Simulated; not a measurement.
AlMe2I (C₂H₆AlI). Total charge 0; singlet. Geometry PBE-D4/def2-SVP; atoms count from 1.

| atom | x (Å) | y (Å) | z (Å) |
| --- | --- | --- | --- |
| Al1 | -0.008 | -0.427 | -0.426 |
| C2 | 1.616 | 0.655 | -0.248 |
| H3 | 2.098 | 0.465 | 0.736 |
| H4 | 1.371 | 1.738 | -0.276 |
| H5 | 2.364 | 0.447 | -1.039 |
| C6 | -1.607 | -0.216 | 0.688 |
| H7 | -2.086 | 0.767 | 0.487 |
| H8 | -1.339 | -0.222 | 1.767 |
| H9 | -2.364 | -1.005 | 0.513 |
| I10 | -0.046 | -2.202 | -2.204 |

In the def2 sets I takes a core potential; there is no spin–orbit coupling.

(1) Estimate the Mulliken populations from the PBE0/def2-TZVP orbitals of the program.

(2) And the Mayer bond orders between heavy atoms (over 0.3)?

Answers

(1) 
| atom | charge (e) |
| --- | --- |
| Al1 | 0.58 |
| C2 | -0.60 |
| H3 | 0.14 |
| H4 | 0.14 |
| H5 | 0.16 |
| C6 | -0.60 |
| H7 | 0.14 |
| H8 | 0.14 |
| H9 | 0.16 |
| I10 | -0.27 |
Mulliken values depend strongly on the basis.

(2) Al1–C2 1.01 (1.96 Å); Al1–C6 1.01 (1.96 Å); Al1–I10 1.11 (2.51 Å).
